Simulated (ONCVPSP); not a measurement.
**Cutoff test, scandium, ONCV**

Sc (Z = 21), optimised norm-conserving Vanderbilt (ONCV), made with ONCVPSP 4.0.1 (PBEsol, scalar-relativistic). Core [Ne], reference 3s2 3p6 3d1 4s2. Waves: 3s+4s: rc 1.75 bohr, ncon 3, nbas 8, qcut 7.2 1/bohr, 2 projectors; 3p: rc 1.40 bohr, ncon 3, nbas 6, qcut 10.6 1/bohr, 2 projectors, debl 0.4 Ha; 3d: rc 2.15 bohr, ncon 4, nbas 9, qcut 8.3 1/bohr, 2 projectors, debl 2.5 Ha. Local part: polynomial inside 1.00 bohr (lpopt 5, dvloc0 6 Ha). Core correction: polynomial model core, fcfact 0.3.

In the p channel the program set the typed energies aside and used -1.233, 0.250 Ha.

For each optimised wave give the share of its norm inside rc, the residual kinetic energy above qcut (Ha) and the cutoffs (Ha) for errors of 10, 1, 0.1 and 0.01 mHa per electron.

```json
{"wave": "3s", "norm inside rc": "0.938", "residual KE": "3.7e-07", "10 mHa": "8.7", "1 mHa": "15.3", "0.1 mHa": "19.1", "0.01 mHa": "22.0"}
{"wave": "4s", "norm inside rc": "0.044", "residual KE": "2.5e-07", "10 mHa": "3.7", "1 mHa": "12.3", "0.1 mHa": "17.5", "0.01 mHa": "21.2"}
{"wave": "3p", "norm inside rc": "0.730", "residual KE": "1.3e-07", "10 mHa": "12.4", "1 mHa": "25.8", "0.1 mHa": "37.7", "0.01 mHa": "45.4"}
{"wave": "p projector 2", "norm inside rc": "0.078", "residual KE": "2.8e-08", "10 mHa": "10.4", "1 mHa": "14.8", "0.1 mHa": "32.2", "0.01 mHa": "41.6"}
{"wave": "3d", "norm inside rc": "0.696", "residual KE": "8.0e-08", "10 mHa": "17.9", "1 mHa": "22.2", "0.1 mHa": "25.9", "0.01 mHa": "28.9"}
{"wave": "d projector 2", "norm inside rc": "0.301", "residual KE": "2.9e-06", "10 mHa": "22.0", "1 mHa": "26.5", "0.1 mHa": "29.9", "0.01 mHa": "33.3"}
```

The occupied waves need 26 Ha and 38 Ha for 1 and 0.1 mHa. 1 of 4 tests not solved or not reliable.

Time and hardware: the ONCVPSP run behind this took 3.1 s on one thread (processor not recorded).
